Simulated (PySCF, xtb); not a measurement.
B(Cl)(OH)2(NH3) (BClH₅NO₂), SMILES N.OB(O)Cl (of its parts, which are bonded in the computed structure), neutral, multiplicity 1. The values are those of a single conformer.

Harmonic wavenumbers (cm⁻¹) from GFN2-xTB (xtb) at its own minimum, in rising order: 65, 139, 190, 217, 267, 308, 341, 361, 491, 512, 585, 614, 871, 916, 1122, 1152, 1165, 1486, 1501, 3422, 3460, 3463, 3642, 3647.

Problem. What does PBE0-D3(BJ)/def2-SVP run with PySCF give at its own minimum? (The exact figures need the calculation; the answer reports its results.)

Solution. 118, 212, 259, 290, 328, 360, 377, 462, 553, 664, 828, 850, 964, 1080, 1154, 1286, 1320, 1592, 1607, 3488, 3621, 3636, 3940, 3940. Paired by order, the mean absolute difference is 125 cm⁻¹ and the zero-point energies are 42.8 and 47.1 kcal/mol.
